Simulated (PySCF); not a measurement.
Isomers of C4H8ClFO2S, one GFN2-xTB conformer each. Single-point energies are computed at PBE0/pcSseg-1 (PySCF, gas phase, no added dispersion term), electronic only.

| SMILES | GFN2-xTB relative energy (kcal/mol) |
| --- | --- |
| C[C@@H](F)[C@H](C)S(=O)(=O)Cl | 3.3 |
| CC(C)(CF)S(=O)(=O)Cl | 0.0 |
| CC(C)[C@@H](F)S(=O)(=O)Cl | 9.8 |
| CCC[C@H](F)S(=O)(=O)Cl | 12.4 |
| CC[C@](C)(F)S(=O)(=O)Cl | 3.3 |

Conformers: `[CH3:1][C@@H:2]([F:3])[C@H:4]([CH3:5])[S:6](=[O:7])(=[O:8])[Cl:9]` with C1–C2–C4–C5 -176°, C2–C4–S6–O7 -78°; `[CH3:1][C:2]([CH3:3])([CH2:4][F:5])[S:6](=[O:7])(=[O:8])[Cl:9]` with C1–C2–C4–F5 -66°, C1–C2–S6–O7 175°; `[CH3:1][CH:2]([CH3:3])[C@@H:4]([F:5])[S:6](=[O:7])(=[O:8])[Cl:9]` with C1–C2–C4–F5 -174°, C2–C4–S6–O7 -43°; `[CH3:1][CH2:2][CH2:3][C@H:4]([F:5])[S:6](=[O:7])(=[O:8])[Cl:9]` with C1–C2–C3–C4 177°, C2–C3–C4–F5 -80°, C3–C4–S6–O7 174°; `[CH3:1][CH2:2][C@:3]([CH3:4])([F:5])[S:6](=[O:7])(=[O:8])[Cl:9]` with C1–C2–C3–C4 -55°, C2–C3–S6–O7 49°.

Task: What does PBE0/pcSseg-1 give for the same structures?

Result: 
```
                       SMILES  PBE0/pcSseg-1 E (Eh)  PBE0/pcSseg-1 (kcal/mol)  GFN2-xTB (kcal/mol)  point group
         CC(C)(CF)S(=O)(=O)Cl           -1265.05638                       0.0                  0.0           Cs
      CC[C@](C)(F)S(=O)(=O)Cl           -1265.05592                       0.3                  3.3           C1
C[C@@H](F)[C@H](C)S(=O)(=O)Cl           -1265.05588                       0.3                  3.3           C1
    CC(C)[C@@H](F)S(=O)(=O)Cl           -1265.04821                       5.1                  9.8           C1
       CCC[C@H](F)S(=O)(=O)Cl           -1265.04751                       5.6                 12.4           C1
```

Both levels put the same isomer lowest; measured from each level's own lowest isomer, the values differ by up to 6.8 kcal/mol (CCC[C@H](F)S(=O)(=O)Cl: 12.4 against 5.6). Neighbours under 2.5 kcal/mol apart (CC(C)(CF)S(=O)(=O)Cl and CC[C@](C)(F)S(=O)(=O)Cl; CC[C@](C)(F)S(=O)(=O)Cl and C[C@@H](F)[C@H](C)S(=O)(=O)Cl; CC(C)[C@@H](F)S(=O)(=O)Cl and CCC[C@H](F)S(=O)(=O)Cl) can change places with a better method, another conformer or zero-point energy.

Task: Which frontier levels, dipoles and rotational constants go with these structures?

Result: 
```
                       SMILES  HOMO (eV, PBE0/pcSseg-1)  LUMO (eV)  dipole (D)       A, B, C (MHz)
         CC(C)(CF)S(=O)(=O)Cl                     -9.17      -1.55        3.00  1974, 876.9, 811.6
      CC[C@](C)(F)S(=O)(=O)Cl                     -9.04      -1.50        4.16   1770, 1044, 907.4
C[C@@H](F)[C@H](C)S(=O)(=O)Cl                     -9.22      -1.61        2.49  2052, 852.2, 708.1
    CC(C)[C@@H](F)S(=O)(=O)Cl                     -9.11      -1.53        3.88  2025, 892.6, 723.0
       CCC[C@H](F)S(=O)(=O)Cl                     -9.17      -1.55        4.36  1882, 697.7, 672.5
```

Cost: 5 timed runs behind this (PBE0/pcSseg-1 NMR shielding; inputs of 17 atoms) took 38 s to 2.4 min of wall time each (median 67 s), on one thread of Arm Neoverse N1 or Arm Neoverse V1 (where recorded). Some hosts were shared with other jobs.
